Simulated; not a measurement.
Ru(PH3)2(CO)3 (C₃H₆O₃P₂Ru), 15 atoms. Hardware: 2 threads of AMD EPYC 7R13 on a shared host and a share (18 GiB) of an NVIDIA H100 80GB HBM3.

In the def2 sets Ru takes a core potential; there is no spin–orbit coupling.

Problem. How many basis functions does each of these runs have, and roughly what does it cost? PBE0-D4/def2-TZVPD, charge 0 singlet, energy, from earlier orbitals; PBE-D4/def2-TZVPD, charge 0 singlet, energy, from earlier orbitals; PBE-D4/def2-TZVP, charge 0 unrestricted singlet, energy, from earlier orbitals; PBE-D4/def2-SVP, charge 0 singlet, relaxation, 23 steps; PBE0-D4/def2-TZVP, charge 0 singlet, energy and forces, from earlier orbitals; LC-ωPBE/def2-TZVP, charge 0 singlet, energy, from earlier orbitals; PBE0-D4/def2-TZVP, charge 0 unrestricted singlet, energy, from earlier orbitals; PBE0-D4/def2-TZVPD, charge -1 doublet at the geometry of the charge 0 singlet, energy; r2SCAN-D4/def2-TZVP, charge 0 triplet, energy, from earlier orbitals; PBE-D4/def2-TZVP, charge 0 triplet, energy, from earlier orbitals; r2SCAN-D4/def2-TZVP, charge 0 singlet, energy, from earlier orbitals; LDA (SPW92)/def2-TZVP, charge 0 singlet, energy, from earlier orbitals.

Solution. Other jobs shared the machine, so times can vary by a factor of up to 3.

```
                                                                                  run  functions  fitting or Cholesky vectors  wall time  peak host memory (GiB)
      PBE0-D4/def2-TZVP, charge 0 unrestricted singlet, energy, from earlier orbitals        336                         2199      3.6 s                    0.91
                   PBE-D4/def2-TZVPD, charge 0 singlet, energy, from earlier orbitals        411                         2284      4.7 s                    0.89
                    PBE-D4/def2-TZVP, charge 0 triplet, energy, from earlier orbitals        336                         2151        6 s                     0.9
                 r2SCAN-D4/def2-TZVP, charge 0 triplet, energy, from earlier orbitals        336                         2151      6.5 s                       1
                  PBE0-D4/def2-TZVPD, charge 0 singlet, energy, from earlier orbitals        411                         2342        7 s                    0.88
       PBE-D4/def2-TZVP, charge 0 unrestricted singlet, energy, from earlier orbitals        336                         2151        8 s                     0.9
                   LC-ωPBE/def2-TZVP, charge 0 singlet, energy, from earlier orbitals        336                         2151      8.5 s                    0.87
PBE0-D4/def2-TZVPD, charge -1 doublet at the geometry of the charge 0 singlet, energy        411                         2342      8.5 s                       1
               LDA (SPW92)/def2-TZVP, charge 0 singlet, energy, from earlier orbitals        336                         2151        9 s                    0.83
                 r2SCAN-D4/def2-TZVP, charge 0 singlet, energy, from earlier orbitals        336                         2151       10 s                    0.88
        PBE0-D4/def2-TZVP, charge 0 singlet, energy and forces, from earlier orbitals        336                         2199       11 s                    0.99
                              PBE-D4/def2-SVP, charge 0 singlet, relaxation, 23 steps        181                         1964       47 s                    0.82
```
